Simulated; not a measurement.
Gas-phase reaction 2 R1 → P1, each structure at its B3LYP-D3(BJ)/def2-TZVP stationary point, reached from a drawn start (curvature not checked).
P1, H4O2 (SMILES O.O) (charge 0, multiplicity 1, Z-matrix in Å and degrees):
```
O
H 1 0.9636
H 1 0.9636 2 105.71
H 1 1.9311 2 109.18 3 117.43
O 4 0.9707 1 172.63 2 -57.07
H 5 0.9616 4 105.40 1 179.54
```
R1: H2O (SMILES O), charge 0, multiplicity 1.

P less R. No zero-point or thermal terms. One arrangement of each flexible species, with no search for the lowest. No counterpoise correction.

Frozen-core correlation throughout.

Codes used: the program. No computed number here is a measurement.

Total energies in hartree:

```json
[
 {"structure": "P1", "PBE/def2-TZVPPD": "-152.775201", "B3LYP/def2-TZVPPD": "-152.946129", "CCSD(T)/aug-cc-pVQZ": "-152.735180"},
 {"structure": "R1", "PBE/def2-TZVPPD": "-76.383563", "B3LYP/def2-TZVPPD": "-76.469448", "CCSD(T)/aug-cc-pVQZ": "-76.363535"}
]
```

Q: Work out the reaction energy at each level in meV (1 hartree = 27211.38625 meV), and say how far PBE/def2-TZVPPD lies from CCSD(T)/aug-cc-pVQZ.

A: 
- PBE/def2-TZVPPD: (-152.775201) − 2 × (-76.383563) = -0.008075 hartree = -219.7 meV
- B3LYP/def2-TZVPPD: (-152.946129) − 2 × (-76.469448) = -0.007233 hartree = -196.8 meV
- CCSD(T)/aug-cc-pVQZ: (-152.735180) − 2 × (-76.363535) = -0.008110 hartree = -220.7 meV
PBE/def2-TZVPPD less CCSD(T)/aug-cc-pVQZ: 1.0 meV. CCSD(T)/aug-cc-pVQZ is the level counted from, the highest shown, and no exact or measured value.
